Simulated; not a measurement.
`C[S][Zn][Cl]` and `C[S][ZnH]` differ in one atom or group.

PBE0-D4/def2-TZVP geometries, multiplicity 1. Each molecule was computed in one conformer, which needn't be the lowest.

Scalar relativity is left out up to krypton.

```tsv
property	`C[S][Zn][Cl]`
zero-point energy (PBE0-D4/def2-TZVP) / kJ/mol	105.6
size of the dipole moment (ωB97M-V/def2-TZVPP) / D	2.04
HOMO–LUMO gap (PBE/def2-TZVPP) / eV	3.89
size of the dipole moment (PBE/def2-TZVPP) / D	2.16
size of the dipole moment (B3LYP/def2-TZVPP) / D	2.14
ideal-gas entropy at 298 K and 1 bar (rigid rotor, harmonic PBE0-D4/def2-TZVP) / J/(mol·K)	350
```

(1) Give the same properties after the change, and the shifts. (An estimate is asked.)

Answers

(1) Computed: 
```csv
property,`C[S][ZnH]`,shift
zero-point energy (PBE0-D4/def2-TZVP) / kJ/mol,118.3,12.7
size of the dipole moment (ωB97M-V/def2-TZVPP) / D,1.39,-0.65
HOMO–LUMO gap (PBE/def2-TZVPP) / eV,3.87,-0.02
size of the dipole moment (PBE/def2-TZVPP) / D,1.37,-0.79
size of the dipole moment (B3LYP/def2-TZVPP) / D,1.38,-0.76
"ideal-gas entropy at 298 K and 1 bar (rigid rotor, harmonic PBE0-D4/def2-TZVP) / J/(mol·K)",314,-36
```

With PBE0 the HOMO rises by 0.41 eV and the LUMO rises by 0.26 eV, so the gap narrows by about 0.15 eV. PBE moves the HOMO by 0.39 eV and ωB97M-V by 0.42 eV. Dipoles are sizes alone; their direction can turn.

B3LYP here is the variant with VWN-RPA as its local correlation; programs differ in this.

Positive LUMOs are unbound, so they and the gaps depend on the basis.

Wall times of runs on species here (7 atoms): PBE0-D4/def2-TZVPP single point (2 runs), 1.5 to 2 s each; B97M-V/def2-TZVPP single point (2 runs), 4.2 to 4.7 s each; wB97M-V/def2-TZVPP single point (2 runs), 6 s each; PBE0-D4/def2-TZVP relaxation (2 runs), 11 to 20 s each; PBE0-D4/def2-TZVP vibrational analysis (2 runs), 43 to 54 s each. They ran on 4 threads of Arm Neoverse V2 or Intel Xeon 6975P-C. The hosts were shared with other jobs. The program was a development build.
